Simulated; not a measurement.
Task: Excited configurations of Rn: one electron is placed in a higher orbital outside [Hg] 6p5. The ground configuration is [Rn]. Calculated with a radial shooting solver on a logarithmic mesh with Libxc functionals: scalar-relativistic Kohn-Sham, PBE, spin-polarised, spherical densities, point nucleus; open shells are filled with parallel spins first (spin-orbit coupling, left out, can overturn this in heavy ions). Excitation = E - E(ground); binding = E(ion) - E, where the ion is the core of charge +1; n* = 1/sqrt(2 binding) in atomic units, and the quantum defect is n - n*.

| outer orbital | excitation (eV) | binding (eV) | n* | quantum defect | eigenvalue (eV) | <r> (bohr) |
|---|---|---|---|---|---|---|
| 7p | 9.101 | 2.485 | 2.340 | 4.660 | -1.387 | 8.060 |
| 7d | 10.258 | 1.327 | 3.202 | 3.798 | -0.737 | 14.15 |

Estimate the row for 7s.

Result: excitation (eV) 7.530; binding (eV) 4.056; n* 1.832; quantum defect 5.168; eigenvalue (eV) -2.305; <r> (bohr) 5.585. The Delta-SCF ionisation energy is 11.585 eV (NIST Atomic Spectra Database: 10.749 eV, measured). Self-interaction in the functional shifts the binding energies and quantum defects, so they are the method's values and not measured ones. Open shells are spherical and high-spin; term and fine-structure splittings are not resolved. Spin-orbit splitting is averaged out at the scalar-relativistic level.

Cost: 5 timed runs behind this took 0.35 to 0.56 s of wall time each (median 0.39 s), on one thread (processor not recorded).
